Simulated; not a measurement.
Computed order of ionisation of polonium. At each step one electron was removed from each of the four highest sub-shells of the ion before, moves of one valence electron (up to charge 6) and mostly the configuration listed by NIST too were tried, and the lowest configuration was kept. Code: a radial shooting solver on a logarithmic mesh with Libxc functionals. Model: scalar-relativistic Kohn-Sham, BLYP, spin-polarised, spherical densities, finite nucleus; Fermi nuclear charge, rms radius of each element as measured or else 0.836 A^(1/3) + 0.57 fm. Open shells are filled with parallel spins first.

species  lowest configuration found  NIST configuration  margin to the next tried (eV)  IE (eV)  NIST IE (eV)       kind
Po                         [Hg] 6p4                same                         11.430    8.323         8.418       exp.
Po+                        [Hg] 6p3                same                         12.139   17.489            19  semi-emp.
Po2+                       [Hg] 6p2                same                         11.118   25.957            27  semi-emp.
Po3+                       [Hg] 6p1                same                         12.306   34.890            36     theory
Po4+                           [Hg]                same                         13.688   59.471            57     theory
Po5+             [Xe] 4f14 5d10 6s1                same                         15.548   72.021            69     theory
Po6+                 [Xe] 4f14 5d10                same                         23.328   110.00           108     theory
Po7+                  [Xe] 4f14 5d9                same                         75.417   128.52           125     theory
Po8+                  [Xe] 4f14 5d8                same                         76.683   147.59           146     theory
Po9+                  [Xe] 4f14 5d7                same                         77.976   167.19           166     theory
Po10+                 [Xe] 4f14 5d6                same                         79.283   187.27           186     theory
Po11+                 [Xe] 4f14 5d5                same                         80.577   213.46           209     theory
Po12+                 [Xe] 4f14 5d4                same                         76.216   235.05           235     theory
Po13+                 [Xe] 4f14 5d3                same                         78.277   257.05           257     theory

Reference values: NIST Atomic Spectra Database (exp. = measured, semi-emp. = semi-empirical, theory = theoretical value adopted there). Open shells are spherical and high-spin; term and fine-structure splittings are not resolved. Spin-orbit splitting is averaged out at the scalar-relativistic level.

Beside tabulated values, note that scalar-relativistic runs lack spin-orbit coupling.

Time and hardware: 15 timed runs behind this needed 0.35 to 5.5 s of wall time each (median 0.35 s), on one thread (processor not recorded).
